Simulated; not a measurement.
Reaction (ligand exchange at a B–C bond): `B[C@H]1C[Si@H]1Cl` + NH₃ → `BN` + `Cl[SiH]1CC1`

Isolated molecules relaxed with PBE0-D4/def2-TZVP; ΔE leaves out vibrations. CBS: MP2 limit from def2 TZ/QZ plus the TZ coupled-cluster correction, frozen cores. This one scheme is used for every species. Functionals use def2-TZVPP.

```tsv
level	ΔE (kJ/mol)
ωB97M-V	-95.5
CAM-B3LYP	-108.5
```

(1) What does CCSD(T)/CBS give? (Estimate.)

Largest T1 diagnostic among the species: 0.012.

Answers

(1) The program gave: -90.7 kJ/mol. The listed levels differ from it by -4.8, -17.8 kJ/mol.

The D4 term adds +7.3 kJ/mol with B3LYP and +4.1 kJ/mol with PBE0; it sums over pairs of atoms, weighted by their polarisabilities, and B3LYP, whose exchange is more repulsive, gets the larger term. At CCSD(T), def2-SVP lies −21.5 kJ/mol from the extrapolated value and def2-TZVPP −2.6 kJ/mol. Leaving LDA and LC-ωPBE aside and taking each functional with its dispersion term where it has one, the values, not all of them listed here, spread over 17.2 kJ/mol, from CAM-B3LYP-D4 to revPBE-D4.

B3LYP here is the variant with VWN-RPA as its local correlation; programs differ in this.

CCSD(T)/CBS has its own doubt, a few kJ/mol and more with outer-core shells, so smaller differences from it don't rank the levels.

Wall-clock times of runs on species here (4 to 11 atoms): revPBE-D4/def2-TZVPP single point (4 runs), 0.55 to 2.9 s each; CCSD(T)/def2-TZVPP single point (4 runs), 1.6 s to 2.1 min each. They ran on 2 to 4 threads of AMD EPYC 7R13 or Arm Neoverse V1 (where recorded). Some hosts were shared with other jobs. The program was a development build.
